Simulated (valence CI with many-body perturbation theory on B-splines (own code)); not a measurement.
**Questions on Es⁸⁵⁺**

Method: configuration interaction combined with many-body perturbation theory (CI+MBPT): four valence electrons over a frozen Dirac-Fock core [Ne], radial functions for each j: 11 s, 11 p, 9 d, 7 f, 5 g, 2 h, 1 i, with the one-electron correlation potential Σ1, the two-electron term Σ2, the three-electron term Σ3, Breit, model QED; selected CI, second order for the rest (own B-spline code, finite nucleus).

The last digits are not significant, and no measured levels were compared; by estimate large intervals hold to a few tenths of a per cent, small ones and those within an open d or f shell to about a per cent.

Levels are named by their leading jj configuration (3d3/2^4 stands for four electrons in 3d with j = 3/2), which in mixed levels can hold well under half, so a name can repeat and another be missing.

Rates and lifetimes use the calculated energies. Strong lines usually hold to 10 to 20 %, long lifetimes can be off by a factor of two.

Task: What is the ground level?

Result: (3s^2 3p1/2^2) J=0, composition 67 % 3s²3p² ³P + 32 % 3s²3p² ¹S.

Task: Name the longest-lived excited levels whose lifetime is computed, and their main decay.

Result: (3s^2 3p1/2 3p3/2) J=2 at 111.80 Ry lives 713 ps, mostly by E2 to (3s^2 3p1/2^2) J=0.

Task: Where does the other parity begin?

Result: At (3s 3p1/2^2 3p3/2) J=2, 131.39 Ry.

Task: How well does LS coupling describe the low levels?

Result: Among the lowest 20 levels the leading LS term, summed over configurations, holds 58 % on average. For single configurations the figures are 54 % in LS and 91 % in jj coupling. Terms mix most in the J = 2 level at 181.43 Ry, where the leading one holds 26 %.

Task: What is the ionisation energy?

Result: 13814 eV; NIST lists 13810 ± 220 eV (theoretical).

The calculation behind this took 3.5 min (wall time) on one thread of Arm Neoverse V1. The host was shared, so the time is rough.
